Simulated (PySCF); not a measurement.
Spin states and ions at one geometry of Pb(CH3)3F

PySCF 2.14.0, RKS TPSS, Pb def2-SVP with ECP60, C def2-SVP, H def2-SVP, F def2-SVP; non-relativistic Hamiltonian with scalar-relativistic core potentials where named; density fitting; no spin-orbit coupling; singlets restricted, open shells unrestricted. The geometry is relaxed for charge 0, singlet, vacuum:

```xyz
14

Pb    0.1754   -0.1754    0.1799
C     1.3415    1.3855    1.3405
H     1.9005    1.9920    0.6117
H     0.6186    2.0087    1.8886
H     2.0303    0.8835    2.0383
C    -1.3855   -1.3415    1.3405
H    -1.9920   -1.9005    0.6117
H    -0.8835   -2.0303    2.0383
H    -2.0087   -0.6186    1.8886
C     1.3403   -1.3403   -1.3804
H     0.9779   -0.9779   -2.3549
H     2.4149   -1.1323   -1.2622
H     1.1323   -2.4149   -1.2622
F    -1.0186    1.0186   -1.0347
```

Energies count from the relaxed state; an electron taken off or put on is at rest in vacuum. Charges and spins are Mulliken's.

Task: Order these states by energy, lowest first.
A. charge -1, doublet, vacuum
B. charge +1, doublet, vacuum
C. charge 0, singlet, vacuum
D. charge 0, triplet, vacuum

Result: C (0.00 eV), A (1.02 eV), D (4.40 eV), B (9.10 eV).

Task: How do charge and spin on the first atom follow?

Result: 
```json
{"state": "charge 0, singlet, vacuum", "spin squared": "0.00", "charge on Pb1 (e)": "0.69", "spin on Pb1 (e)": "0.00", "dipole about the centre of mass (D)": "3.61"}
{"state": "charge 0, triplet, vacuum", "spin squared": "2.01", "charge on Pb1 (e)": "0.55", "spin on Pb1 (e)": "0.37", "dipole about the centre of mass (D)": "3.46"}
{"state": "charge +1, doublet, vacuum", "spin squared": "0.76", "charge on Pb1 (e)": "0.78", "spin on Pb1 (e)": "0.09", "dipole about the centre of mass (D)": "4.36"}
{"state": "charge -1, doublet, vacuum", "spin squared": "0.75", "charge on Pb1 (e)": "0.48", "spin on Pb1 (e)": "0.25", "dipole about the centre of mass (D)": "1.86"}
```

With an electron taken off (doublet) the charges change, summed by element, by Pb +0.08 e, C +0.16 e, H +0.61 e, F +0.15 e. The vertical ionisation energy is 9.10 eV, against −ε(HOMO) = 6.34 eV of the relaxed state. The level lies 2.8 eV too high, as is usual for semilocal functionals and global hybrids, which keep a self-interaction error.

With an electron put on (doublet) the charges change, summed by element, by Pb -0.21 e, C +0.10 e, H -0.84 e, F -0.05 e. The vertical electron affinity is -1.02 eV, against −ε(LUMO) = 1.49 eV of the relaxed state. The basis has no diffuse functions, which an added electron needs. The added electron's level lies above zero.

Open shells may have lower solutions than those found. Hard to converge, so the more doubtful: charge 0, triplet, vacuum; charge +1, doublet, vacuum.

No frequency check is given that shows the relaxed geometry to be a minimum.

Cost: 5 timed runs behind this (inputs of 14 atoms) took 20 s to 11 min of wall time each (median 2.1 min), on 2 threads of Intel Xeon Platinum 8175M (Skylake/Cascade Lake). The hosts were shared, so the times are rough.
